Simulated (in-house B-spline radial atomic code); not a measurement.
Ionisation energies along the 58-electron series, configuration [Kr] 4d10 4f12, as differences of self-consistent energies. Dirac energy differences include first-order Breit, QED and recoil terms. NIST's values go from ground level to ground level; the uncertainty of those that are theory runs from under 0.1 % in few-electron ions to several per cent in heavy many-electron ones. Computed with an all-electron radial atomic-structure program (B-spline basis): Dirac-Hartree-Fock, average of the configuration, finite nuclei.

For ions that NIST doesn't list, the configuration is carried over from the isoelectronic series.

```tsv
ion	configuration after	ionisation energy (eV)	IE/(q+1)² (eV)	Breit and QED recoil part (eV)	tabulated value (eV)	tabulated kind	computed minus tabulated (eV)
Es41+	[Kr] 4d10 4f11	1981.7	1.1234	-0.56626	1870	tabulated theory	112
Fm42+	[Kr] 4d10 4f11	2068.3	1.1186	-0.61958	1940	tabulated theory	128
Md43+	[Kr] 4d10 4f11	2156.6	1.1139	-0.67549	2020	tabulated theory	137
No44+	[Kr] 4d10 4f11	2246.6	1.1094	-0.73406	2110	tabulated theory	137
Lr45+	[Kr] 4d10 4f11	?	?	?	?	tabulated theory	?
Rf46+	[Kr] 4d10 4f11	2431.8	1.1009	-0.85938	-	-	-
Db47+	[Kr] 4d10 4f11	2526.9	1.0968	-0.92621	-	-	-
Sg48+	[Kr] 4d10 4f11	2623.8	1.0928	-0.99592	-	-	-
Bh49+	[Kr] 4d10 4f11	?	?	?	-	-	-
Hs50+	[Kr] 4d10 4f11	2822.6	1.0852	-1.1441	-	-	-
Mt51+	[Kr] 4d10 4f11	2924.6	1.0816	-1.2228	-	-	-
Ds52+	[Kr] 4d10 4f11	3028.3	1.0781	-1.3046	-	-	-
Rg53+	[Kr] 4d10 4f11	3133.7	1.0747	-1.3895	-	-	-
Cn54+	[Kr] 4d10 4f11	3240.8	1.0713	-1.4778	-	-	-
Fl56+	[Kr] 4d10 4f11	3460.1	1.065	-1.6646	-	-	-
Mc57+	[Kr] 4d10 4f11	?	?	?	-	-	-
Lv58+	[Kr] 4d10 4f11	3686.2	1.0589	-1.8659	-	-	-
Ts59+	[Kr] 4d10 4f11	3801.8	1.0561	-1.9721	-	-	-
Og60+	[Kr] 4d10 4f11	3919.1	1.0532	-2.0823	-	-	-
```

(1) Fill in the row of Lr45+.

(2) Fill in the row of Bh49+.

(3) Fill in the row of Mc57+.

Where a p, d or f electron is removed, the computed value is a mean over both j, so it misses the tabulated one by a part of the spin-orbit splitting; averaging over terms and missing correlation add to the gap, relatively most at low charge.

Results:

(1) ionisation energy (eV): 2338.3; IE/(q+1)² (eV): 1.1051; Breit and QED recoil part (eV): -0.79535; tabulated value (eV): 2190; computed minus tabulated (eV): 148.

(2) ionisation energy (eV): 2722.4; IE/(q+1)² (eV): 1.0889; Breit and QED recoil part (eV): -1.0685.

(3) ionisation energy (eV): 3572.3; IE/(q+1)² (eV): 1.0619; Breit and QED recoil part (eV): -1.7634.

Time and hardware: 38 timed runs behind this took 0.53 to 1.5 s of wall time each (median 0.82 s), on one thread (processor not recorded).
